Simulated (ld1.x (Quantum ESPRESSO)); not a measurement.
**magnesium PAW: all-electron and pseudo phase curves**

Mg, PAW, made with ld1.x (Quantum ESPRESSO) 7.5 (LDA (PZ), non-relativistic). Core [He], reference 2s2 2p6 3s1.5 3p0 (charge +0.5). Waves: 2s (bound): rcut 0.95, rcutus 1.30 bohr; 3s (bound): rcut 0.95, rcutus 1.30 bohr; 2p (bound): rcut 1.00, rcutus 1.20 bohr; 3p (bound, empty): rcut 1.00, rcutus 1.20 bohr. Local part: all-electron potential smoothed inside 0.95 bohr (lloc = -2). Core correction: Bessel-smoothed model core, default radius (core density twice the valence density). Augmentation charge: PSQ, radius 1.05 bohr.

The phase is arctan(r·u′/u) with u = r·R(r), unwrapped; energies in Ry, scanned from -8 to 5 Ry. A pole is an energy at which the radial function vanishes at the test radius. The pseudo phase is shifted by a multiple of π to meet the all-electron one at the reference energy, and phase errors are pseudo minus all-electron; the curves can meet again beyond the range given. Levels narrower than the energy grid can be missing from the lists of poles.

```tsv
channel	radius (bohr)	reference energy (Ry)	poles, all-electron	poles, pseudo	unbroken range about the reference energy with phases within 0.05 rad	phase error 1 Ry above the reference energy (rad)
s	1.40	-0.59	-5.48	-5.48	the whole range	-0.000
p	1.40	-0.30	-3.09	-3.09	the whole range	+0.000
```

Phases in the p channel:

```csv
E (Ry),all-electron,pseudo
-8.00,1.270,1.270
-7.76,1.262,1.262
-7.52,1.253,1.253
-7.28,1.243,1.243
-7.04,1.231,1.231
-6.80,1.218,1.218
-6.56,1.204,1.204
-6.32,1.186,1.186
-6.08,1.165,1.165
-5.84,1.139,1.139
-5.60,1.106,1.106
-5.36,1.062,1.062
-5.12,1.000,1.000
-4.88,0.907,0.907
-4.64,0.748,0.748
-4.40,0.441,0.441
-4.16,-0.159,-0.159
-3.92,-0.842,-0.842
-3.68,-1.229,-1.229
-3.44,-1.424,-1.424
-3.20,-1.535,-1.535
-2.96,-1.607,-1.607
-2.72,-1.659,-1.659
-2.48,-1.699,-1.699
-2.24,-1.731,-1.731
-2.00,-1.759,-1.759
-1.76,-1.783,-1.783
-1.52,-1.805,-1.805
-1.28,-1.826,-1.826
-1.04,-1.847,-1.847
-0.80,-1.867,-1.867
-0.56,-1.887,-1.887
-0.32,-1.908,-1.908
-0.08,-1.929,-1.929
0.16,-1.952,-1.952
0.40,-1.976,-1.976
0.64,-2.003,-2.003
0.88,-2.031,-2.031
1.12,-2.063,-2.063
1.36,-2.098,-2.098
1.60,-2.138,-2.138
1.84,-2.183,-2.183
2.08,-2.234,-2.234
2.32,-2.294,-2.294
2.56,-2.364,-2.364
2.80,-2.447,-2.446
3.04,-2.543,-2.542
3.28,-2.657,-2.656
3.52,-2.790,-2.788
3.76,-2.940,-2.937
4.00,-3.104,-3.100
4.24,-3.275,-3.271
4.48,-3.444,-3.439
4.72,-3.602,-3.597
4.96,-3.744,-3.739
```

Timing: the calculation behind this took 3.8 s of wall time on one thread (processor not recorded).
